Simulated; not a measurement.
Reactions of C₂H₉BSi, SMILES `CB[SiH2]C`.

Calculated with an electronic-structure code (gas phase, PBE0-D4/def2-TZVP geometries, no zero-point term in ΔE). CCSD(T)/CBS adds triple-zeta CCSD(T) − MP2 to the extrapolated MP2 energy (def2 sets, frozen cores). This one scheme is used for every species. Functionals use def2-TZVPP. def2 core potentials past Kr. For Br, Ge, Hf, I outer-core shells are correlated without core-valence functions, which leaves a few kJ/mol of doubt a bond. Scalar relativity is left out up to krypton. One conformer a species, not always the lowest.

| reaction | PBE-D4 (kJ/mol) | MP2/CBS(def2) (kJ/mol) |
| --- | --- | --- |
| `CB[SiH2]C` + `[CH3][AlH][GeH3]` → `C[BH][GeH3]` + `[CH3][AlH][SiH2]C` | 15 | 16 |
| `CB[SiH2]C` + `NC(O)O` → `C[SiH2]BO` + `CC(N)O` | -131 | -143 |
| `CB[SiH2]C` + `[NH2][ZnH]` → `C[SiH2][NH][ZnH]` + `BC` | -70 | -97 |
| `CB[SiH2]C` + `COB(O)O` → `B[SiH2]C` + `CCOB(O)O` | 46 | 40 |
| `CB[SiH2]C` + `NB1B[SiH2]1` → `C[SiH2]BN` + `CB1B[SiH2]1` | -47 | -49 |
| `CB[SiH2]C` + `[SiH3]N[SiH3]` → `CBN([SiH3])[SiH3]` + `C[SiH3]` | -136 | -150 |
| `CB[SiH2]C` + `[OH][Hf]([F])([Cl])[Br]` → `C[SiH2]BCl` + `[CH3][Hf]([OH])([F])[Br]` | 100 | 103 |
| `CB[SiH2]C` + HI → `CBI` + `C[SiH3]` | -98 | -119 |
| `CB[SiH2]C` + `[AlH2][SiH2]Cl` → `CB[SiH2][SiH2][AlH2]` + `CCl` | 106 | 137 |
| `CB[SiH2]C` + `CCSCN` → `CB[SiH2]N` + `CCSCC` | -62 | -77 |

Problem. Give the CCSD(T)/CBS values in the same order. (An estimate is asked.)

Solution. The program gave: 16, -139, -89, 38, -48, -144, 102, -107, 128, -73 kJ/mol.

Largest T1 diagnostic: 0.016, for `[NH2][ZnH]`.

Wall times of runs on species here (2 to 15 atoms): PBE-D4/def2-TZVPP single point (30 runs), 0.4 to 8.6 s each on 2 to 4 threads, plus one NVIDIA H100 GPU for 3 of the runs; PBE0-D4/def2-TZVP vibrational analysis (27 runs), 3.6 s to 5.3 min each on 2 to 4 threads, plus one NVIDIA H100 GPU for 2 of the runs. They ran on various AMD EPYC, Arm Neoverse and Intel Xeon processors (where recorded). Some hosts and some GPUs were shared with other jobs. The program was a development build.
